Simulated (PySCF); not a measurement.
A PySCF script (with the pyscf-properties extension) for the NMR shieldings of SMILES C=CC[P@@](C)(=O)C[SiH3], C$_{5}$H$_{13}$OPSi, on a GFN2-xTB geometry:

```python
import basis_set_exchange as bse
import numpy as np
from pyscf import gto, dft
from pyscf.prop import nmr

atoms = """
C    -2.618916    1.139311   -0.378229
C    -2.245515   -0.041269    0.083642
C    -1.399551   -1.003745   -0.666775
P     0.393144   -0.951801   -0.195791
C     0.403827   -1.108207    1.630158
O     1.165038   -2.002581   -0.871917
C     0.940733    0.740372   -0.588653
Si    2.722923    1.015690    0.008713
H    -2.345214    1.474747   -1.365788
H    -3.215823    1.818088    0.207073
H    -2.541636   -0.351129    1.077494
H    -1.422552   -0.810967   -1.743318
H    -1.711330   -2.038408   -0.497965
H    -0.087275   -2.046125    1.887024
H    -0.101939   -0.278690    2.114878
H     1.439917   -1.158729    1.958722
H     0.243800    1.459373   -0.163197
H     0.894471    0.815142   -1.676180
H     3.578244   -0.110558   -0.343617
H     2.704813    1.209096    1.463687
H     3.193919    2.247332   -0.631028
"""
names = dict.fromkeys(["C", "P", "O", "Si", "H"], "pcSseg-1")
basis = {el: gto.basis.parse(bse.get_basis(n, elements=[el], fmt="nwchem")) for el, n in names.items()}
mol = gto.M(atom=atoms, basis=basis, charge=0, verbose=0)
mf = dft.RKS(mol, xc="PBE0")
mf.grids.level = 2
mf.grids.alignment = dft.numint.BLKSIZE   # the property module wants whole blocks of grid points
mf.conv_tol = 1e-9
mf.kernel()

calc = nmr.RKS(mf)   # GIAO
C = mf.mo_coeff
Co = C[:, mf.mo_occ > 0]
resp = mf.gen_response(singlet=True, hermi=2)
def vind(x):   # induced exchange potential for any number of trial vectors
    d = np.einsum("pi,xij,qj->xpq", C, 2 * x.reshape(-1, C.shape[1], Co.shape[1]), Co, optimize=True)
    return np.einsum("xpq,pi,qj->xij", resp(d - d.transpose(0, 2, 1)), C, Co, optimize=True).ravel()
mo1, _ = nmr.rhf.solve_mo1(calc, with_cphf=vind)
sigma = calc.kernel(mo1)
for i, s in enumerate(sigma):   # ppm
    w = np.linalg.eigvalsh((s + s.T) / 2)
    print("%2d %-2s iso %8.1f  s11 %8.1f  s22 %8.1f  s33 %8.1f" % (i, mol.atom_pure_symbol(i), w.mean(), *w))
```

Q: Give the expected output.

A: 
```
 0 C  iso     61.6  s11    -51.6  s22     77.6  s33    158.7
 1 C  iso     46.3  s11    -76.9  s22     51.0  s33    164.8
 2 C  iso    139.0  s11    114.1  s22    141.9  s33    160.8
 3 P  iso    303.5  s11    223.8  s22    230.7  s33    455.9
 4 C  iso    169.1  s11    157.5  s22    162.6  s33    187.2
 5 O  iso    222.4  s11    106.0  s22    269.6  s33    291.6
 6 C  iso    177.9  s11    160.2  s22    177.4  s33    196.1
 7 Si iso    429.1  s11    407.0  s22    418.9  s33    461.5
 8 H  iso     26.3  s11     22.2  s22     25.8  s33     30.9
 9 H  iso     26.3  s11     23.3  s22     25.6  s33     30.2
10 H  iso     25.7  s11     22.8  s22     25.6  s33     28.8
11 H  iso     29.1  s11     26.5  s22     28.1  s33     32.8
12 H  iso     28.9  s11     26.1  s22     27.6  s33     33.0
13 H  iso     30.4  s11     26.8  s22     28.2  s33     36.3
14 H  iso     30.8  s11     27.3  s22     29.2  s33     35.9
15 H  iso     30.2  s11     25.8  s22     29.6  s33     35.3
16 H  iso     30.3  s11     24.4  s22     30.2  s33     36.3
17 H  iso     31.1  s11     26.2  s22     29.6  s33     37.4
18 H  iso     27.4  s11     23.5  s22     26.6  s33     32.2
19 H  iso     27.9  s11     24.0  s22     26.9  s33     32.7
20 H  iso     27.7  s11     24.0  s22     25.3  s33     33.8
```

These numbers come from an equivalent density-fitted implementation of the same equations, which agrees with the script to about 0.01 ppm for H and up to a few tenths of a ppm for heavy atoms, so last digits may differ.

Q: Turn these shieldings into chemical shifts. δ = σ(ref) − σ, references computed at the same level: 13C (186.93 ppm) and 29Si (349.16 ppm) and 1H (31.72 ppm) against TMS; H3PO4 for 31P (318.38 ppm); H2O for 17O (336.08 ppm).

A: Averaging equivalent atoms: C 1: 140.6; C 0: 125.4; C 2: 48.0; C 4: 17.8; C 6: 9.1; P 3: 14.9; O 5: 113.7; Si 7: -80.0; H 10: 6.00; H 8: 5.39; H 9: 5.38; H 18/19/20: 4.05; H 12: 2.83; H 11: 2.61; H 16: 1.41; H 13/14/15: 1.23; H 17: 0.66 ppm. Experimental scales use liquid or dissolved standards, which lie at an offset from isolated H2O (liquid H2O: subtract about 36 ppm) and H3PO4.

Size and cost of the density-fitted run: 215 basis functions, 50 s wall time on 1 thread of an Arm Neoverse V1, shared host; peak memory 0.97 GiB.
